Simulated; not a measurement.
## Molecular dynamics of BH4NSSi

Input:

```yaml
crystal:
  periodic: [false, false, false]
  atoms:
    - { symbol: B, position_ang: [-0.905576, 1.543733, -0.202441] }
    - { symbol: Si, position_ang: [0.178915, -0.124481, 0.065015] }
    - { symbol: "N", position_ang: [1.675436, 0.014403, 0.762823] }
    - { symbol: S, position_ang: [-0.868042, -1.902981, -0.651349] }
    - { symbol: H, position_ang: [-1.999651, 1.509623, -0.726928] }
    - { symbol: H, position_ang: [-0.431352, 2.593452, 0.175627] }
    - { symbol: H, position_ang: [2.223426, -0.85612, 0.886474] }
    - { symbol: H, position_ang: [0.126844, -2.77763, -0.30921] }
basis:
  gaussian: { orbitals: cc-pVDZ }
hamiltonian:
  xc: revpbe
md:
  timestep: 0.5
  n_steps: 150
  ensemble: nvt_langevin
  temperature: 200.0
  initial_velocities: maxwell_boltzmann
  seed: 507255
  friction: 0.001
scf:
  lower_state_search: "off"
```

Run as:

```bash
$ dft run input.yaml --threads 1 --pin off --max-ram 2048MiB --backend cpu --events-out ev --progress --plain --runs-dir out
```

It starts from a relaxed structure.

Output, in part (one step line in 3, the closing report, with atoms numbered from 0):

```
md step     0: t =     0.00 fs  T =   175.0 K  F+E_penalty+E_count = -20939.36274473 eV  E_kin = 0.180964 eV  (18 SCF iters)
md step     3: t =     1.50 fs  T =   127.3 K  F+E_penalty+E_count = -20939.31411567 eV  E_kin = 0.131649 eV  (22 SCF iters)
md step     6: t =     3.00 fs  T =    92.4 K  F+E_penalty+E_count = -20939.27957855 eV  E_kin = 0.095557 eV  (22 SCF iters)
md step     9: t =     4.50 fs  T =   118.2 K  F+E_penalty+E_count = -20939.31061110 eV  E_kin = 0.122193 eV  (22 SCF iters)
md step    12: t =     6.00 fs  T =   111.5 K  F+E_penalty+E_count = -20939.30186478 eV  E_kin = 0.115286 eV  (23 SCF iters)
md step    15: t =     7.50 fs  T =    77.4 K  F+E_penalty+E_count = -20939.26204236 eV  E_kin = 0.080026 eV  (23 SCF iters)
md step    18: t =     9.00 fs  T =    67.2 K  F+E_penalty+E_count = -20939.24709194 eV  E_kin = 0.069509 eV  (22 SCF iters)
md step    21: t =    10.50 fs  T =    60.7 K  F+E_penalty+E_count = -20939.24234434 eV  E_kin = 0.062734 eV  (22 SCF iters)
md step    24: t =    12.00 fs  T =    71.0 K  F+E_penalty+E_count = -20939.25145909 eV  E_kin = 0.073385 eV  (23 SCF iters)
md step    27: t =    13.50 fs  T =   102.4 K  F+E_penalty+E_count = -20939.28827737 eV  E_kin = 0.105851 eV  (22 SCF iters)
md step    30: t =    15.00 fs  T =    71.0 K  F+E_penalty+E_count = -20939.25925875 eV  E_kin = 0.073461 eV  (22 SCF iters)
md step    33: t =    16.50 fs  T =    50.5 K  F+E_penalty+E_count = -20939.23741883 eV  E_kin = 0.052244 eV  (14 SCF iters)
md step    36: t =    18.00 fs  T =    96.7 K  F+E_penalty+E_count = -20939.28856408 eV  E_kin = 0.099975 eV  (22 SCF iters)
md step    39: t =    19.50 fs  T =   120.7 K  F+E_penalty+E_count = -20939.31938315 eV  E_kin = 0.124834 eV  (22 SCF iters)
md step    42: t =    21.00 fs  T =    83.0 K  F+E_penalty+E_count = -20939.27979364 eV  E_kin = 0.085855 eV  (22 SCF iters)
md step    45: t =    22.50 fs  T =    78.2 K  F+E_penalty+E_count = -20939.27251778 eV  E_kin = 0.080863 eV  (22 SCF iters)
md step    48: t =    24.00 fs  T =   109.0 K  F+E_penalty+E_count = -20939.30720477 eV  E_kin = 0.112755 eV  (22 SCF iters)
md step    51: t =    25.50 fs  T =   108.4 K  F+E_penalty+E_count = -20939.30716554 eV  E_kin = 0.112084 eV  (22 SCF iters)
md step    54: t =    27.00 fs  T =    89.1 K  F+E_penalty+E_count = -20939.28422353 eV  E_kin = 0.092143 eV  (23 SCF iters)
md step    57: t =    28.50 fs  T =    79.9 K  F+E_penalty+E_count = -20939.27499628 eV  E_kin = 0.082624 eV  (22 SCF iters)
md step    60: t =    30.00 fs  T =    81.8 K  F+E_penalty+E_count = -20939.27601483 eV  E_kin = 0.084603 eV  (22 SCF iters)
md step    63: t =    31.50 fs  T =    70.4 K  F+E_penalty+E_count = -20939.26743910 eV  E_kin = 0.072830 eV  (23 SCF iters)
md step    66: t =    33.00 fs  T =    71.7 K  F+E_penalty+E_count = -20939.26807668 eV  E_kin = 0.074108 eV  (23 SCF iters)
md step    69: t =    34.50 fs  T =    51.6 K  F+E_penalty+E_count = -20939.24783173 eV  E_kin = 0.053402 eV  (23 SCF iters)
md step    72: t =    36.00 fs  T =    36.6 K  F+E_penalty+E_count = -20939.23012813 eV  E_kin = 0.037861 eV  (23 SCF iters)
md step    75: t =    37.50 fs  T =    69.3 K  F+E_penalty+E_count = -20939.26434441 eV  E_kin = 0.071620 eV  (22 SCF iters)
md step    78: t =    39.00 fs  T =   102.3 K  F+E_penalty+E_count = -20939.29873625 eV  E_kin = 0.105762 eV  (22 SCF iters)
md step    81: t =    40.50 fs  T =    82.2 K  F+E_penalty+E_count = -20939.27536868 eV  E_kin = 0.085023 eV  (22 SCF iters)
md step    84: t =    42.00 fs  T =    77.7 K  F+E_penalty+E_count = -20939.27440216 eV  E_kin = 0.080328 eV  (22 SCF iters)
md step    87: t =    43.50 fs  T =   125.6 K  F+E_penalty+E_count = -20939.32203980 eV  E_kin = 0.129871 eV  (22 SCF iters)
md step    90: t =    45.00 fs  T =   118.4 K  F+E_penalty+E_count = -20939.31366545 eV  E_kin = 0.122398 eV  (22 SCF iters)
md step    93: t =    46.50 fs  T =    83.2 K  F+E_penalty+E_count = -20939.27912505 eV  E_kin = 0.086084 eV  (22 SCF iters)
md step    96: t =    48.00 fs  T =    89.9 K  F+E_penalty+E_count = -20939.28694377 eV  E_kin = 0.092949 eV  (22 SCF iters)
md step    99: t =    49.50 fs  T =    97.8 K  F+E_penalty+E_count = -20939.29501454 eV  E_kin = 0.101179 eV  (22 SCF iters)
md step   102: t =    51.00 fs  T =    79.8 K  F+E_penalty+E_count = -20939.27571366 eV  E_kin = 0.082483 eV  (22 SCF iters)
md step   105: t =    52.50 fs  T =    75.2 K  F+E_penalty+E_count = -20939.27477321 eV  E_kin = 0.077728 eV  (22 SCF iters)
md step   108: t =    54.00 fs  T =    59.4 K  F+E_penalty+E_count = -20939.25901299 eV  E_kin = 0.061380 eV  (22 SCF iters)
md step   111: t =    55.50 fs  T =    46.1 K  F+E_penalty+E_count = -20939.24003261 eV  E_kin = 0.047713 eV  (22 SCF iters)
md step   114: t =    57.00 fs  T =    63.1 K  F+E_penalty+E_count = -20939.25906546 eV  E_kin = 0.065249 eV  (23 SCF iters)
md step   117: t =    58.50 fs  T =    79.2 K  F+E_penalty+E_count = -20939.27494136 eV  E_kin = 0.081922 eV  (22 SCF iters)
md step   120: t =    60.00 fs  T =    55.8 K  F+E_penalty+E_count = -20939.24933829 eV  E_kin = 0.057720 eV  (23 SCF iters)
md step   123: t =    61.50 fs  T =    61.4 K  F+E_penalty+E_count = -20939.25638590 eV  E_kin = 0.063518 eV  (22 SCF iters)
md step   126: t =    63.00 fs  T =    95.7 K  F+E_penalty+E_count = -20939.29596737 eV  E_kin = 0.098959 eV  (22 SCF iters)
md step   129: t =    64.50 fs  T =    91.5 K  F+E_penalty+E_count = -20939.28978801 eV  E_kin = 0.094610 eV  (22 SCF iters)
md step   132: t =    66.00 fs  T =    75.2 K  F+E_penalty+E_count = -20939.27508718 eV  E_kin = 0.077726 eV  (22 SCF iters)
md step   135: t =    67.50 fs  T =   100.9 K  F+E_penalty+E_count = -20939.29993781 eV  E_kin = 0.104349 eV  (22 SCF iters)
md step   138: t =    69.00 fs  T =   118.9 K  F+E_penalty+E_count = -20939.31398381 eV  E_kin = 0.122962 eV  (22 SCF iters)
md step   141: t =    70.50 fs  T =   100.5 K  F+E_penalty+E_count = -20939.29670707 eV  E_kin = 0.103972 eV  (22 SCF iters)
md step   144: t =    72.00 fs  T =   115.1 K  F+E_penalty+E_count = -20939.30657263 eV  E_kin = 0.118972 eV  (22 SCF iters)
md step   147: t =    73.50 fs  T =   103.7 K  F+E_penalty+E_count = -20939.29611637 eV  E_kin = 0.107186 eV  (22 SCF iters)
md step   150: t =    75.00 fs  T =    79.3 K  F+E_penalty+E_count = -20939.27148915 eV  E_kin = 0.082002 eV  (22 SCF iters)
Total energy: -20939.27153237 eV, -769.5040356667 hartree
Atom 0 at    -0.949591     1.548340    -0.096626 Å, force    -0.504516     0.239428    -0.064635 eV/Å
Atom 1 at     0.167933    -0.122187     0.009156 Å, force    -0.437392     0.378386    -0.032303 eV/Å
Atom 2 at     1.659456     0.055003     0.698355 Å, force     1.031450    -1.538128     0.094952 eV/Å
Atom 3 at    -0.862848    -1.908989    -0.674542 Å, force    -0.692413     0.407397    -0.172173 eV/Å
Atom 4 at    -2.143755     1.488592    -0.423239 Å, force     0.508903     0.071651     0.123019 eV/Å
Atom 5 at    -0.444716     2.633627     0.198933 Å, force    -0.132979    -0.444634    -0.118659 eV/Å
Atom 6 at     2.141027    -0.911195     0.758791 Å, force    -0.394358     1.319805     0.070413 eV/Å
Atom 7 at     0.190095    -2.732785    -0.595955 Å, force     0.621306    -0.433905     0.099386 eV/Å
Dipole moment:    -0.088078    -0.266002    -0.123328 e Å
```

All steps were run. The mean temperature of the second half is 57 % below the set value. A run of 0.075 ps of so small a system gives no equilibrium averages.

The same pairs are bonded in the first frame and the last. Pairs count as bonded within 1.25 times the sum of covalent radii (0.12 Å more for H–H).

Last frame:

```xyz
8
Properties=species:S:1:pos:R:3
B -0.950 1.548 -0.097
Si 0.168 -0.122 0.009
N 1.659 0.055 0.698
S -0.863 -1.909 -0.674
H -2.144 1.489 -0.423
H -0.445 2.634 0.199
H 2.141 -0.911 0.759
H 0.190 -2.733 -0.596
```

Run time: 4.2 min on 1 thread of Arm Neoverse V1 (shared host), peak memory 0.12 GiB.
